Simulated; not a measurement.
Consider the substitution at a C–Ge bond: `C=[CH][GeH]1[CH2][CH2]1` + HCl → `C=CCl` + `[CH2]1[CH2][GeH2]1`.

Calculated with an electronic-structure code (gas phase, PBE0-D4/def2-TZVP geometries, no zero-point term in ΔE). CBS: MP2 limit from def2 TZ/QZ plus the TZ coupled-cluster correction, frozen cores. This one scheme is used for every species. DFT in def2-TZVPP. B3LYP here is the variant with VWN-RPA as its local correlation; programs differ in this. For Ge outer-core shells are correlated without core-valence functions, which leaves a few kJ/mol of doubt a bond. Scalar relativity is left out up to krypton. Each species was taken in one conformer, which may not be the lowest.

| level | ΔE (kcal/mol) | difference from CCSD(T)/CBS |
| --- | --- | --- |
| PBE-D4 | 7.9 | -2.8 |
| PBE0-D4 | 8.6 | -2.1 |
| B3LYP-D4 | 8.8 | -1.9 |
| B2PLYP | 9.0 | -1.7 |
| PBE | 6.9 | -3.8 |
| B3LYP | 7.3 | -3.4 |
| HF/def2-TZVPP | 8.6 | -2.1 |
| CCSD/def2-TZVPP | 11.2 | 0.5 |
| MP2/def2-QZVPP | 11.4 | 0.7 |
| MP2/CBS(def2) | 11.2 | 0.5 |
| CCSD(T)/CBS | 10.7 | 0 |

Largest T1 diagnostic among the species: 0.011.

From PBE to PBE0 (25 % exact exchange), in def2-TZVPP and without D4, ΔE moves by +0.8 kcal/mol. In def2-TZVPP, CCSD(T) changes the Hartree–Fock value by +2.7 kcal/mol (the triples alone add +0.1 kcal/mol) and MP2 changes it by +3.2 kcal/mol.

CCSD(T)/CBS has its own doubt, a few kJ/mol and more with outer-core shells, so smaller differences from it don't rank the levels.

Wall times of runs on species here (2 to 13 atoms): PBE-D4/def2-TZVPP single point (4 runs), 0.25 to 3 s each on 2 to 4 threads, plus one NVIDIA H100 GPU for one of the runs; CCSD(T)/def2-QZVPP single point (2 runs), 0.95 to 41 s each on 2 to 4 threads. They ran on various AMD EPYC, Arm Neoverse and Intel Xeon processors (where recorded). Some hosts and some GPUs were shared, and the program was a development build.
